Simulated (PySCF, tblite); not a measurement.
Isomers of C5H5OS (doublet state), one GFN2-xTB conformer each. Single-point energies are computed at B3LYP/pcH-1 (PySCF, gas phase, no added dispersion term), electronic only. GFN2-xTB treats the open shell by occupation alone, and not every SCF solution was tested for stability.

| SMILES | GFN2-xTB relative energy (kJ/mol) |
| --- | --- |
| S[CH]c1ccco1 | 0.0 |
| O[CH]c1cccs1 | 17.1 |
| C#C[CH]SCC=O | 266.6 |
| C#CCSC[C]=O | 313.3 |
| C#CCS[CH]C=O | 240.6 |

Conformers: `[SH:1][CH:2][c:3]1[cH:4][cH:5][cH:6][o:7]1` (doublet state) with H–S1–C2–C3 0°, S1–C2–C3–C4 180°; `[OH:1][CH:2][c:3]1[cH:4][cH:5][cH:6][s:7]1` (doublet state) with H–O1–C2–C3 0°, O1–C2–C3–C4 180°; `[CH:1]#[C:2][CH:3][S:4][CH2:5][CH:6]=[O:7]` (doublet state) with C2–C3–S4–C5 -159°, C3–S4–C5–C6 72°, S4–C5–C6–O7 -100°; `[CH:1]#[C:2][CH2:3][S:4][CH2:5][C:6]=[O:7]` (doublet state) with C2–C3–S4–C5 -60°, C3–S4–C5–C6 62°, S4–C5–C6–O7 -155°; `[CH:1]#[C:2][CH2:3][S:4][CH:5][CH:6]=[O:7]` (doublet state) with C2–C3–S4–C5 55°, C3–S4–C5–C6 178°, S4–C5–C6–O7 180°.

Problem. What does B3LYP/pcH-1 give for the same structures?

Solution. 
| SMILES | B3LYP/pcH-1 E (Eh) | B3LYP/pcH-1 (kJ/mol) | GFN2-xTB (kJ/mol) | point group |
| --- | --- | --- | --- | --- |
| O[CH]c1cccs1 | -666.92077 | 0.0 | 17.1 | Cs |
| S[CH]c1ccco1 | -666.91507 | 15.0 | 0.0 | Cs |
| C#CCS[CH]C=O | -666.85282 | 178.4 | 240.6 | C1 |
| C#C[CH]SCC=O | -666.85247 | 179.3 | 266.6 | C1 |
| C#CCSC[C]=O | -666.83313 | 230.1 | 313.3 | C1 |

GFN2-xTB puts S[CH]c1ccco1 lowest instead; measured from each level's own lowest isomer, the values differ by up to 87.3 kJ/mol (C#C[CH]SCC=O: 266.6 against 179.3). As drawn, the lowest has an O–H bond, which the highest lacks. Neighbours under 21 kJ/mol apart (O[CH]c1cccs1 and S[CH]c1ccco1; C#CCS[CH]C=O and C#C[CH]SCC=O) can change places with a better method, another conformer or zero-point energy.

Problem. What happens when harmonic zero-point energies from GFN2-xTB frequencies are added?

Solution. 
| SMILES | ZPE (kJ/mol) | electronic (kJ/mol) | with ZPE (kJ/mol) |
| --- | --- | --- | --- |
| O[CH]c1cccs1 | 219.8 | 0.0 | 0.0 |
| S[CH]c1ccco1 | 214.9 | 15.0 | 10.0 |
| C#CCS[CH]C=O | 209.3 | 178.4 | 167.9 |
| C#C[CH]SCC=O | 206.2 | 179.3 | 165.7 |
| C#CCSC[C]=O | 208.6 | 230.1 | 218.9 |

The zero-point energies span 13.6 kJ/mol. The lowest isomer stays, but the order above it changes.

Wall-clock times with 12 atoms in the input: PySCF (5 runs), 44 s to 2 min each. They ran on one thread of various AMD EPYC, Arm Neoverse and Intel Xeon processors. Each time covers all that its run computed. The hosts were shared with other jobs.
